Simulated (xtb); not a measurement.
Intended: C3H9Al, charge -1, doublet, geometry from GFN2-xTB (such geometries of metal compounds can be far from the true shape) (a state made from the parent by changing its charge; the spin is typed, not shown lowest), GFN2-xTB run with xtb 6.7.1.

The xtb input:
```
$ xtb mol.xyz --gfn 2 --chrg -1 --uhf 1 --json

# file mol.xyz
12

Al   -0.31345568    0.26070650    0.46689355
C    -1.20837662   -1.44885398   -0.32477592
H    -0.65953292   -1.91921404   -1.15429636
H    -2.21794573   -1.24969512   -0.71502619
H    -1.33776513   -2.24023004    0.42899583
C    -0.03834955    1.50164128   -1.18677467
H     0.51711093    1.04796697   -2.02116991
H     0.51066905    2.42102643   -0.93280851
H    -0.99227817    1.84111055   -1.61801717
C     1.61529581   -0.35933302    0.96256457
H     2.24295330    0.47155375    1.31874227
H     2.18010805   -0.82353158    0.14032435
H     1.62018668   -1.09889706    1.77755562
```

Output, abridged:

```
   ID    Z sym.   atoms
    1   13 Al     1
    2    6 C      2, 6, 10
    3    1 H      3-5, 7-9, 11, 12

           -------------------------------------------------
          |                Calculation Setup                |
           -------------------------------------------------

           -------------------------------------------------
          |                 G F N 2 - x T B                 |
           -------------------------------------------------

          ...................................................
          :                      SETUP                      :
          :.................................................:
          :  # basis functions                  30          :
          :  # atomic orbitals                  29          :
          :  # shells                           17          :
          :  # electrons                        24          :
          :  max. iterations                   250          :
          :  Hamiltonian                  GFN2-xTB          :
          :  restarted?                      false          :
          :  GBSA solvation                  false          :
          :  PC potential                    false          :
          :  electronic temp.          300.0000000     K    :
          :  accuracy                    1.0000000          :
          :  -> integral cutoff          0.2500000E+02      :
          :  -> integral neglect         0.1000000E-07      :
          :  -> SCF convergence          0.1000000E-05 Eh   :
          :  -> wf. convergence          0.1000000E-03 e    :
          :  Broyden damping             0.4000000          :
          :  net charge                         -1          :
          :  unpaired electrons                  1          :
          ...................................................

 iter      E             dE          RMSdq      gap      omega  full diag
   1    -11.5637620 -0.115638E+02  0.111E+01    0.93       0.0  T
   2    -11.0612879  0.502474E+00  0.164E+01    1.75       1.0  T
   3    -11.5944907 -0.533203E+00  0.543E+00    1.06       1.0  T
   4    -11.2138740  0.380617E+00  0.117E+01    1.07       1.0  T
   5    -11.7292740 -0.515400E+00  0.184E+00    0.64       1.0  T
   6    -11.7263013  0.297277E-02  0.191E+00    0.68       1.0  T
   7    -11.7300449 -0.374360E-02  0.888E-01    0.65       1.0  T
   8    -11.7307375 -0.692581E-03  0.301E-01    0.63       1.0  T
[...]
         :: total energy             -11.589921378079 Eh    ::
[...]
     8   1 H        0.923    -0.051     4.125     3.176
     9   1 H        0.923    -0.049     4.057     3.150
    10   6 C        2.663    -0.291    36.043     9.823
    11   1 H        0.923    -0.087     5.141     3.546
    12   1 H        0.923    -0.075     4.775     3.417

 Mol. C6AA /au·bohr⁶  :       1778.039335
 Mol. C8AA /au·bohr⁸  :      57373.686472
 Mol. α(0) /au        :         71.018544

Wiberg/Mayer (AO) data.
largest (>0.10) Wiberg bond orders for each atom

 ---------------------------------------------------------------------------
     #   Z sym  total        # sym  WBO       # sym  WBO       # sym  WBO
 ---------------------------------------------------------------------------
     1  13 Al   3.422 --    10 C    1.450     2 C    0.826     6 C    0.813
     2   6 C    3.796 --     5 H    0.958     3 H    0.957     4 H    0.953
                             1 Al   0.826
     3   1 H    0.999 --     2 C    0.957
     4   1 H    0.998 --     2 C    0.953
     5   1 H    0.998 --     2 C    0.958
     6   6 C    3.779 --     8 H    0.955     7 H    0.954     9 H    0.953
                             1 Al   0.813
     7   1 H    0.998 --     6 C    0.954
     8   1 H    0.997 --     6 C    0.955
     9   1 H    0.998 --     6 C    0.953
    10   6 C    3.509 --     1 Al   1.450    11 H    0.944    12 H    0.943
    11   1 H    0.992 --    10 C    0.944
    12   1 H    0.994 --    10 C    0.943
 ---------------------------------------------------------------------------

Topologies differ in total number of bonds
Writing topology from bond orders to xtbtopo.mol

molecular dipole:
                 x           y           z       tot (Debye)
 q only:       -0.815       0.219       0.381
   full:       -0.820       0.464      -0.339       2.546
molecular quadrupole (traceless):
                xx          xy          yy          xz          yz          zz
 q only:       -2.640      -2.322      -0.772      -4.962       3.154       3.411
  q+dip:       -1.020      -0.094       0.124      -5.550       3.556       0.896
   full:       -1.767       0.294       0.367      -5.984       3.998       1.399

           -------------------------------------------------
          | TOTAL ENERGY              -11.589921378079 Eh   |
          | GRADIENT NORM               0.073560934708 Eh/α |
          | HOMO-LUMO GAP               0.633045583248 eV   |
           -------------------------------------------------

normal termination of xtb
```

Find the mistake and give the fix.

The first line of the XYZ file counts one atom too few. The run ends without an error, but with the wrong result: -11.58992 Eh against -12.15245 Eh for the correct input (353.0 kcal/mol). Signs: gap 0.63 eV in place of 3.41 eV; gradient norm 0.074 Eh/bohr in place of 0.000 Eh/bohr. Mend: give the true count.
```diff
 # file mol.xyz
-12
+13
```
